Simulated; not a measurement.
Species: Fr LVIII. Configuration: [Ar] 3d10 4s2.

All-electron calculation, non-relativistic Kohn-Sham, LDA (Slater exchange, Perdew-Wang correlation), spin-unpolarised, spherical densities, point nucleus; relativity is left out, which matters for an element this heavy. Program: a radial shooting solver on a logarithmic mesh with Libxc functionals.

Energy parts (Ry):
total: -39721.7414
kinetic: 39715.5894
electron-nucleus: -85603.3757
Hartree: 6685.1745
exchange-correlation: -519.1296

Orbitals (lengths in bohr, moments of r in powers of bohr; <r^-3> diverges for s and p1/2; r(90%) holds 90 % of the orbital's charge):
| orbital | occ. | eigenvalue (Ry) | <r^-3> | <r> | r(90%) |
|---|---|---|---|---|---|
| 1s | 2 | -6809.586 | - | 0.01740 | 0.0309 |
| 2s | 2 | -1361.765 | - | 0.07280 | 0.111 |
| 2p | 6 | -1324.307 | 23710 | 0.06140 | 0.0989 |
| 3s | 2 | -500.1686 | - | 0.1782 | 0.258 |
| 3p | 6 | -482.7876 | 5577 | 0.1688 | 0.250 |
| 3d | 10 | -451.0540 | 1008 | 0.1462 | 0.224 |
| 4s | 2 | -255.7053 | - | 0.3403 | 0.478 |
| 4p | 0 | -247.9490 | 1989 | 0.3345 | 0.475 |
| 5s | 0 | -155.2830 | - | 0.5544 | 0.766 |

The highest occupied level is 4s at -3479.0 eV. The density falls to 0.001 e/bohr^3 at r = 0.80 bohr. Summed over all electrons, <r^2> = 0.8172 bohr^2, which gives a Langevin (diamagnetic) susceptibility term of -0.647 x 10^-6 cm^3/mol. The electron density at the nucleus is 4.751e+05 e/bohr^3.

The calculation behind this took 0.1 s on one thread (processor not recorded).
